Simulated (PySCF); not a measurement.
Screening by computed properties: pick the candidate that meets the target.

Each SMILES stands for a single optimised conformer of the isolated species, non-relativistic unless stated; the electronic structure was computed with PySCF and density fitting.

Dipoles, sizes and rotational constants follow the conformer. The torsions of the flexible species, by atom-mapped SMILES:
- `[H]/[N:5]=[C:4]1\[CH2:3][C@@H:2]([CH3:1])[C@H:6]1[OH:7]`: H–O7–C6–C4 -22°
- `[CH:1]#[C:2][SiH2:3][Si@@H:4]([OH:5])[O:6][SiH3:7]`: C2–Si3–Si4–O5 -168°, Si3–Si4–O6–Si7 34°, H–O5–Si4–Si3 165°
- `[CH2:1]=[CH:2][C:3](=[O:4])[N:5]([CH3:6])[CH3:7]`: C1–C2–C3–O4 28°, C2–C3–N5–C6 4°
- `[CH3:1][C:2](=[O:3])[N:4]=[C:5]([CH3:6])[CH3:7]`: C1–C2–N4–C5 110°
- `[CH:1]#[C:2][CH2:3]/[CH:4]=[CH:5]\[CH:6]([F:7])[F:8]`: C2–C3–C4–C5 -132°, C4–C5–C6–F7 -178°
- `[CH3:1][NH:2][C:3](=[O:4])[CH:5]1[CH2:6][CH2:7]1`: C1–N2–C3–O4 0°, N2–C3–C5–C6 -146°

Task: Wanted: lowest triplet excitation (Tamm–Dancoff) between 3.4 eV and 4 eV (TDA PBE0/def2-SVPD) and lowest singlet excitation below 4.9 eV (TDDFT PBE0/def2-SVPD), at GFN2-xTB geometries. Which candidate meets both?
A. `C1CC1`
B. `[H]/N=C1\C[C@@H](C)[C@H]1O`
C. `CC(=O)N=C(C)C`
D. `C#C[SiH2][Si@@H](O)O[SiH3]`
E. `Cc1cc(F)c(Cl)nn1`
F. `CN(C)C(=O)C=C`

Result: F. Computed values:
```csv
species,lowest triplet excitation (Tamm–Dancoff),lowest singlet excitation
Cc1cc(F)c(Cl)nn1,2.89 eV,3.63 eV
CN(C)C(=O)C=C,3.84 eV,4.61 eV
CC(=O)N=C(C)C,4.21 eV,4.72 eV
[H]/N=C1\C[C@@H](C)[C@H]1O,4.31 eV,5.04 eV
C#C[SiH2][Si@@H](O)O[SiH3],4.93 eV,5.90 eV
C1CC1,8.03 eV,8.23 eV
```

Task: Wanted: static isotropic polarisability above 70 au (PBE0/def2-SVPD) and smallest rotational constant below 0.8 GHz (GFN2-xTB), at GFN2-xTB geometries. Which candidate meets both?
A. `C#CC/C=C\C(F)F`
B. `[H]/N=C1\C[C@@H](C)[C@H]1O`
C. `FC(F)=C(F)Cl`
D. `C#C[SiH2][Si@@H](O)O[SiH3]`

Result: D. Computed values:
```csv
species,static isotropic polarisability,smallest rotational constant
FC(F)=C(F)Cl,41.9 au,1.490 GHz
[H]/N=C1\C[C@@H](C)[C@H]1O,69.4 au,1.910 GHz
C#CC/C=C\C(F)F,71.8 au,0.840 GHz
C#C[SiH2][Si@@H](O)O[SiH3],105.7 au,0.703 GHz
```

Task: Wanted: dipole moment between 0.6 D and 1.6 D (PBE0/def2-SVPD) and HOMO energy below -7.2 eV (PBE0/def2-SVPD), at GFN2-xTB geometries. Which candidate meets both?
A. `C1CC1`
B. `O[C@H]1/C(=N/[H])C[C@H]1C`
C. `C#C[SiH2][Si@@H](O)O[SiH3]`
D. `C=CC(=O)N(C)C`
E. `C#CC/C=C\C(F)F`
F. `CC(=O)N=C(C)C`

Result: C. Computed values:
```
                   species  dipole moment  HOMO energy
                     C1CC1         0.00 D     -8.46 eV
C#C[SiH2][Si@@H](O)O[SiH3]         1.16 D     -7.78 eV
            C#CC/C=C\C(F)F         2.01 D     -8.02 eV
 O[C@H]1/C(=N/[H])C[C@H]1C         3.05 D     -7.42 eV
             C=CC(=O)N(C)C         3.77 D     -6.98 eV
             CC(=O)N=C(C)C         4.31 D     -7.08 eV
```

Task: Wanted: HOMO–LUMO gap between 7 eV and 9 eV (PBE0/def2-SVPD) and electronic spatial extent ⟨r²⟩ about the centre of nuclear charge below 800 bohr² (PBE0/def2-SVPD), at GFN2-xTB geometries. Which candidate meets both?
A. `C(C)(C)=NC(C)=O`
B. `O=C(C1CC1)NC`
C. `[H]/N=C1\C[C@@H](C)[C@H]1O`
D. `C#C[SiH2][Si@@H](O)O[SiH3]`
E. `C1CC1`
F. `FC(F)=C(F)Cl`
G. `C=CC(=O)N(C)C`

Result: F. Computed values:
```
                   species  HOMO–LUMO gap  electronic spatial extent ⟨r²⟩ about the centre of nuclear charge
             C=CC(=O)N(C)C        6.02 eV                                                          839 bohr²
           C(C)(C)=NC(C)=O        6.48 eV                                                          897 bohr²
[H]/N=C1\C[C@@H](C)[C@H]1O        6.91 eV                                                          721 bohr²
C#C[SiH2][Si@@H](O)O[SiH3]        7.22 eV                                                         1617 bohr²
              FC(F)=C(F)Cl        7.65 eV                                                          667 bohr²
              O=C(C1CC1)NC        7.88 eV                                                          879 bohr²
                     C1CC1        9.56 eV                                                          155 bohr²
```

Time and hardware: 9 timed runs behind this (TDDFT PBE0/def2-SVPD; inputs of 6 to 16 atoms) took 4 to 99 s of wall time each (median 31 s), on one thread of Arm Neoverse N1 or Arm Neoverse V2 (where recorded). Some hosts were shared, so the times are rough.
